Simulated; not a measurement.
Ga(SbMe3)Me3 (C6H18GaSb). The state is a singlet with charge 0. Geometry PBE-D4/def2-SVP.

```xyz
26

Ga    1.360   -1.189    0.319
Sb   -0.753    0.675   -0.167
C    -2.372    0.082   -1.495
C    -1.967    1.394    1.491
C    -0.304    2.602   -1.074
H    -3.112    0.900   -1.598
H    -2.866   -0.818   -1.083
H    -1.949   -0.166   -2.488
H    -2.438    0.528    1.994
H    -1.313    1.916    2.217
H    -2.750    2.088    1.128
H     0.406    3.149   -0.425
H     0.171    2.434   -2.060
H    -1.229    3.197   -1.202
C     1.802   -1.578   -1.601
H     2.646   -2.300   -1.646
H     2.121   -0.669   -2.152
H     0.949   -2.036   -2.144
C     0.282   -2.544    1.337
H     0.930   -3.406    1.604
H    -0.563   -2.944    0.739
H    -0.124   -2.132    2.284
C     2.576    0.031    1.349
H     2.100    0.415    2.274
H     2.911    0.897    0.742
H     3.487   -0.527    1.656
```

In the def2 sets Sb takes a core potential, while STO-3G treats all electrons; there is no spin–orbit coupling.

Estimate the orbital energies around the gap (eV) with HF/STO-3G, PBE-D4/def2-TZVP, r2SCAN-D4/def2-TZVP, B97M-V/def2-TZVP, CAM-B3LYP-D4/def2-TZVP.


```tsv
orbital	HF/STO-3G	PBE-D4/def2-TZVP	r2SCAN-D4/def2-TZVP	B97M-V/def2-TZVP	CAM-B3LYP-D4/def2-TZVP
HOMO−9	-10.69	-8.94	-9.30	-9.39	-11.96
HOMO−8	-10.68	-8.94	-9.30	-9.39	-11.96
HOMO−7	-8.30	-8.69	-9.04	-9.13	-11.66
HOMO−6	-8.30	-8.69	-9.04	-9.13	-11.66
HOMO−5	-7.92	-8.60	-8.95	-9.05	-11.56
HOMO−4	-6.19	-7.59	-7.87	-7.93	-10.09
HOMO−3	-6.19	-7.59	-7.87	-7.93	-10.09
HOMO−2	-5.22	-5.98	-6.20	-6.24	-8.24
HOMO−1	-5.22	-5.69	-5.92	-5.98	-8.24
HOMO	-5.14	-5.69	-5.91	-5.98	-8.21
LUMO	8.01	-0.86	-0.63	-0.79	0.81
LUMO+1	8.02	-0.86	-0.63	-0.79	0.81
LUMO+2	8.96	-0.43	0.06	-0.33	1.12
LUMO+3	11.63	-0.02	0.53	0.32	1.84
LUMO+4	12.88	0.43	1.03	0.52	1.94
LUMO+5	15.77	1.15	1.78	1.37	2.82
```

Cost: 5 timed runs behind this (inputs of 26 atoms) took 1.1 to 37 s of wall time each (median 17 s), on 4 threads of Arm Neoverse V2. Of these: PBE-D4/def2-TZVP single point, 8.5 s; r2SCAN-D4/def2-TZVP single point, 17 s; CAM-B3LYP-D4/def2-TZVP single point, 23 s; B97M-V/def2-TZVP single point, 37 s. Launch command: `dft run in.yaml --threads 4 --pin off --events-out ev --progress --plain --max-ram 6963MiB`. Each time covers all that its run computed. The hosts were shared, so the times are rough. The program was a development build.
